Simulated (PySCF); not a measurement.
Someone meant to run HF/STO-3G run with PySCF on H$_{7}$Ge$_{3}$ (SMILES [GeH2][GeH2][GeH3]), doublet, geometry from GFN2-xTB.

Here is a job for PySCF.
```python
from pyscf import gto, scf

mol = gto.Mole()
mol.atom = '''
    Ge    2.139039    0.207335   -0.263198
    Ge   -0.036113   -0.839828    0.165020
    Ge   -1.982754    0.579661    0.096069
    H     1.842622    1.024209   -1.570021
    H     2.070660    1.466181    0.671481
    H    -0.304535   -2.018041   -0.772258
    H    -0.067456   -1.580363    1.502613
    H    -3.271043   -0.155363    0.361179
    H    -2.174907    1.260594   -1.229952
    H    -1.940847    1.693401    1.104449
'''
mol.basis = 'sto-3g'
mol.charge = 0
mol.spin = 1
mol.verbose = 4
mol.unit = 'Bohr'
mol.build()

mf = scf.UHF(mol)
mf.kernel()
```

It wrote (shortened):

```
PySCF version 2.14.0

[INPUT] verbose = 4
[INPUT] num. atoms = 10
[INPUT] num. electrons = 103
[INPUT] charge = 0
[INPUT] spin (= nelec alpha-beta = 2S) = 1
[INPUT] symmetry False subgroup None
[INPUT] Mole.unit = Bohr
[INPUT] Symbol           X                Y                Z      unit          X                Y                Z       unit  Magmom
[INPUT]  1 Ge     1.131930692069   0.109716957026  -0.139278383560 AA    2.139039000000   0.207335000000  -0.263198000000 Bohr   0.0
[INPUT]  2 Ge    -0.019110176618  -0.444417838693   0.087324823346 AA   -0.036113000000  -0.839828000000   0.165020000000 Bohr   0.0
[INPUT]  3 Ge    -1.049228231660   0.306743391259   0.050837525476 AA   -1.982754000000   0.579661000000   0.096069000000 Bohr   0.0
[INPUT]  4 H      0.975073570740   0.541988062019  -0.830819333866 AA    1.842622000000   1.024209000000  -1.570021000000 Bohr   0.0
[INPUT]  5 H      1.095746083564   0.775869572284   0.355332442766 AA    2.070660000000   1.466181000000   0.671481000000 Bohr   0.0
[INPUT]  6 H     -0.161152981928  -1.067901307902  -0.408661334551 AA   -0.304535000000  -2.018041000000  -0.772258000000 Bohr   0.0
[INPUT]  7 H     -0.035696177940  -0.836292084581   0.795148556432 AA   -0.067456000000  -1.580363000000   1.502613000000 Bohr   0.0
[INPUT]  8 H     -1.730961411539  -0.082214559020   0.191127695863 AA   -3.271043000000  -0.155363000000   0.361179000000 Bohr   0.0
[INPUT]  9 H     -1.150911220270   0.667077617022  -0.650862568925 AA   -2.174907000000   1.260594000000  -1.229952000000 Bohr   0.0
[INPUT] 10 H     -1.027052002282   0.896109218149   0.584449241423 AA   -1.940847000000   1.693401000000   1.104449000000 Bohr   0.0

nuclear repulsion = 1364.8659024422
number of shells = 31
number of NR pGTOs = 183
number of NR cGTOs = 61
basis = sto-3g
ecp = {}

******** <class 'pyscf.scf.uhf.UHF'> ********
method = UHF
initial guess = minao
damping factor = 0
level_shift factor = 0
DIIS = <class 'pyscf.scf.diis.CDIIS'>
diis_start_cycle = 1
diis_space = 8
diis_damp = 0
SCF conv_tol = 1e-09
SCF conv_tol_grad = None
SCF max_cycles = 50
direct_scf = True
direct_scf_tol = 1e-13
number electrons alpha = 52  beta = 51
Set gradient conv threshold to 3.16228e-05
init E= -6164.61773416984

cycle= 1 E= -6152.98440913369  delta_E= 11.6  |g|= 0.375  |ddm|= 4.42
cycle= 2 E= -6153.05637164864  delta_E= -0.072  |g|= 0.0671  |ddm|= 1.15
cycle= 3 E= -6153.0597867218  delta_E= -0.00342  |g|= 0.0196  |ddm|= 0.24
cycle= 4 E= -6153.06046557263  delta_E= -0.000679  |g|= 0.0064  |ddm|= 0.0916
cycle= 5 E= -6153.06054926453  delta_E= -8.37e-05  |g|= 0.00157  |ddm|= 0.0389
cycle= 6 E= -6153.06055365728  delta_E= -4.39e-06  |g|= 0.000395  |ddm|= 0.00928
cycle= 7 E= -6153.06055394154  delta_E= -2.84e-07  |g|= 0.000122  |ddm|= 0.00245
cycle= 8 E= -6153.06055398201  delta_E= -4.05e-08  |g|= 3.96e-05  |ddm|= 0.00089
cycle= 9 E= -6153.06055398734  delta_E= -5.33e-09  |g|= 1.25e-05  |ddm|= 0.000353
cycle= 10 E= -6153.06055398781  delta_E= -4.66e-10  |g|= 3.05e-06  |ddm|= 0.00011
Extra cycle  E= -6153.06055398784  delta_E= -3.73e-11  |g|= 1.66e-06  |ddm|= 1.17e-05
converged SCF energy = -6153.06055398784  <S^2> = 0.75316015  2S+1 = 2.0031577
```

Why isn't this the intended calculation, and what should change?

unit='Bohr' was typed over coordinates in ångström. The run ends without an error, but with the wrong result: -6153.06055 Eh against -6159.35488 Eh for the correct input (6.29 Eh). Signs: nuclear repulsion 1364.87 Eh in place of 722.26 Eh. Mend: drop the unit.
```diff
 mol.spin = 1
-mol.unit = 'Bohr'
 mol.build()
```
